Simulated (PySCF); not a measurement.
Isomers of C6H11NSi2 side by side.

PySCF, B3LYP/def2-SVPD, density fitting, gas phase; each molecule at its own PBE0-D3(BJ)/def2-SVP geometry, one conformer. Singlet excitations by full TDDFT with frozen cores, triplets by Tamm–Dancoff TDDFT and ionisation energies by ΔSCF, from the lowest of the holes tried. 

Torsions of the conformers computed, which needn't be the lowest (atom-mapped SMILES):
- `[SiH3:1][NH:2][SiH2:3][c:4]1[cH:5][cH:6][cH:7][cH:8][cH:9]1`: Si1–N2–Si3–C4 -134°, N2–Si3–C4–C5 -151°
- `[N:1]#[C:2][Si@@H:3](/[CH:4]=[CH:5]/[SiH3:6])[CH:7]1[CH2:8][CH2:9]1`: C2–Si3–C4–C5 2°, C2–Si3–C7–C8 151°
- `[N:1]#[C:2]/[CH:3]=[CH:4]\[CH2:5][SiH2:6]/[CH:7]=[CH:8]/[SiH3:9]`: C3–C4–C5–Si6 -101°, C4–C5–Si6–C7 59°, C5–Si6–C7–C8 52°
- `[NH2:1][SiH2:2][SiH2:3][c:4]1[cH:5][cH:6][cH:7][cH:8][cH:9]1`: N1–Si2–Si3–C4 39°, Si2–Si3–C4–C5 -79°, H–N1–Si2–Si3 172°, H–N1–Si2–Si3 -50°
- `[N:1]#[C:2]/[CH:3]=[CH:4]/[CH2:5][SiH2:6]/[CH:7]=[CH:8]/[SiH3:9]`: C3–C4–C5–Si6 -95°, C4–C5–Si6–C7 66°, C5–Si6–C7–C8 -85°
- `[SiH3:1][N:2]([SiH3:3])[C@@:4]12[C@@H:5]3[C@H:6]4[C@@H:7]3[C@@H:8]1[C@@H:9]24`: Si1–N2–C4–C5 88°
- `[NH2:1][Si@@H:2]([SiH3:3])[c:4]1[cH:5][cH:6][cH:7][cH:8][cH:9]1`: N1–Si2–C4–C5 -31°, H–N1–Si2–Si3 43°, H–N1–Si2–Si3 -177°
- `[CH3:1][C:2]#[C:3][C:4]#[C:5][CH2:6][N:7]([SiH3:8])[SiH3:9]`: C5–C6–N7–Si8 -85°

Reference: `[SiH3]N[SiH2]c1ccccc1`, with HOMO energy -7.09 eV, LUMO energy -0.95 eV, lowest singlet excitation 5.22 eV, lowest triplet excitation 4.05 eV, mean polarisability 131.4 au, dipole moment 1.35 D and vertical ionisation energy 8.77 eV.

Changes against it:

| molecule | Δ electronic energy (kcal/mol) | Δ HOMO energy (eV) | Δ LUMO energy (eV) | Δ lowest singlet excitation (eV) | Δ lowest triplet excitation (eV) | Δ mean polarisability (au) | Δ dipole moment (D) | Δ vertical ionisation energy (eV) |
| --- | --- | --- | --- | --- | --- | --- | --- | --- |
| N#C/C=C/C[SiH2]/C=C/[SiH3] | +66.9 | -0.31 | -0.76 | -0.10 | -0.52 | +4.6 | +3.47 | +0.49 |
| [SiH3]N([SiH3])[C@@]12[C@@H]3[C@H]4[C@@H]3[C@@H]1[C@H]42 | +130.3 | +0.65 | +0.99 | +0.42 | +1.42 | -12.5 | -0.61 | -0.46 |
| N[Si@@H]([SiH3])c1ccccc1 | +10.1 | +0.24 | 0.00 | -0.08 | -0.05 | +5.7 | -0.05 | -0.23 |
| CC#CC#CCN([SiH3])[SiH3] | +92.0 | +0.41 | +0.15 | -0.72 | -0.31 | +15.3 | -0.16 | -0.37 |

Rows whose labels were lost:

| row | Δ electronic energy (kcal/mol) | Δ HOMO energy (eV) | Δ LUMO energy (eV) | Δ lowest singlet excitation (eV) | Δ lowest triplet excitation (eV) | Δ mean polarisability (au) | Δ dipole moment (D) | Δ vertical ionisation energy (eV) |
| --- | --- | --- | --- | --- | --- | --- | --- | --- |
| P | +64.6 | -0.90 | -0.56 | +0.41 | +0.01 | -1.3 | +2.68 | +0.97 |
| Q | +66.9 | -0.34 | -0.77 | -0.02 | -0.50 | +0.8 | +2.47 | +0.44 |
| R | +12.5 | +0.27 | -0.02 | -0.10 | -0.05 | +4.5 | +0.33 | -0.26 |

Q: Which row belongs to which of `N#C[Si@@H](/C=C/[SiH3])C1CC1`, `N#C/C=C\C[SiH2]/C=C/[SiH3]` and `N[SiH2][SiH2]c1ccccc1`?

A: P = `N#C[Si@@H](/C=C/[SiH3])C1CC1`, Q = `N#C/C=C\C[SiH2]/C=C/[SiH3]` and R = `N[SiH2][SiH2]c1ccccc1`. P and Q are told apart most clearly by the HOMO energy (-0.90 against -0.34 eV); P and R are told apart most clearly by the electronic energy (+64.6 against +12.5 kcal/mol); Q and R are told apart most clearly by the electronic energy (+66.9 against +12.5 kcal/mol); Q comes close to the labelled row of `N#C/C=C/C[SiH2]/C=C/[SiH3]` in every column; R comes close to the labelled row of `N[Si@@H]([SiH3])c1ccccc1` in every column.

Run times: 8 timed runs behind this (TDDFT B3LYP/def2-SVPD; inputs of 20 atoms) took 3.1 to 8.8 min of wall time each (median 7.5 min), on one thread of AMD EPYC 9B45 or Arm Neoverse V1. The hosts were shared with other jobs.
